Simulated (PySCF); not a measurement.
Compound: C6H8BrOP.
Structure used (PBE0-D3(BJ)/def2-SVP), in Å, numbered top down from 1:
```xyz
17
C6H8BrOP angstrom
C     -2.920   -0.174    0.428
C     -2.036   -0.362   -0.803
C     -0.584   -0.226   -0.510
O     -0.209    0.989   -0.057
C      1.104    1.035    0.213
Br     1.723    2.673    0.846
C      1.815   -0.103   -0.004
C      3.283   -0.264    0.225
P      0.695   -1.364   -0.613
H     -3.984   -0.261    0.162
H     -2.759    0.817    0.876
H     -2.692   -0.933    1.192
H     -2.312    0.376   -1.578
H     -2.197   -1.356   -1.248
H      3.561    0.036    1.247
H      3.595   -1.308    0.080
H      3.865    0.361   -0.471
```

All values: PBE0/pcSseg-1 (PySCF, non-relativistic), on one gas-phase PBE0-D3(BJ)/def2-SVP geometry that isn't relaxed in the solvent. The solvent is an IEF-PCM continuum (cavity from Bondi-type radii × 1.2). Specific hydrogen bonds and non-electrostatic terms are outside this model. Spin–orbit coupling is left out although an atom past zinc is present.

Gas phase at PBE0/pcSseg-1: HOMO -6.51 eV, LUMO -0.91 eV, dipole 0.46 D.

Q: What does the continuum do to the energy, the frontier levels and the dipole at PBE0/pcSseg-1 in chloroform and acetonitrile?

A: 
```csv
solvent,ε,E(solvent) − E(gas) (kcal/mol),polarisation term (kcal/mol),distortion of the solute (kcal/mol),HOMO (eV),LUMO (eV),dipole (D)
chloroform,4.711,-1.83,-1.98,0.15,-6.52,-0.93,0.56
acetonitrile,35.69,-2.52,-2.80,0.28,-6.55,-0.95,0.59
```

The polarisation term is half the interaction of the solute with the surface charges that it induces; the rest is the cost of distorting the solute's density. The sum is the electrostatic part of solvation alone. From chloroform to acetonitrile the lowering changes by a factor 1.37, Onsager's factor (ε − 1)/(2ε + 1) by 1.35 and ε itself by 7.6.

Q: Which ESP-fitted charges (PBE0/pcSseg-1) respond most in acetonitrile (means over atoms taken as equivalent)?

A: 
| atoms | environment | gas (e) | solvent (e) | change |
| --- | --- | --- | --- | --- |
| P9 | phosphorus bonded to 2 C | -0.254 | -0.292 | -0.038 |
| C8 | benzylic-type carbon | -0.611 | -0.633 | -0.022 |
| C3 | substituted aromatic carbon | +0.126 | +0.147 | +0.021 |
| C5 | aromatic C–Br carbon | -0.276 | -0.294 | -0.018 |
| C7 | substituted aromatic carbon | +0.394 | +0.412 | +0.018 |
| O4 | furan-type oxygen | -0.043 | -0.060 | -0.017 |
| H15/H16/H17 | methyl hydrogen | +0.174 | +0.185 | +0.011 |
| C1 | methyl carbon | -0.116 | -0.107 | +0.009 |
| H13/H14 | methylene hydrogen | +0.068 | +0.076 | +0.008 |
| C2 | benzylic-type carbon | -0.059 | -0.057 | +0.002 |
| H10/H11/H12 | methyl hydrogen | +0.044 | +0.043 | -0.001 |
| Br6 | aryl bromine | +0.046 | +0.048 | +0.002 |

Cost: 3 timed runs behind this (PBE0/pcSseg-1 NMR shielding; inputs of 17 atoms) took 48 to 50 s of wall time each, on one thread of Intel Xeon Platinum 8488C. The hosts were shared with other jobs.
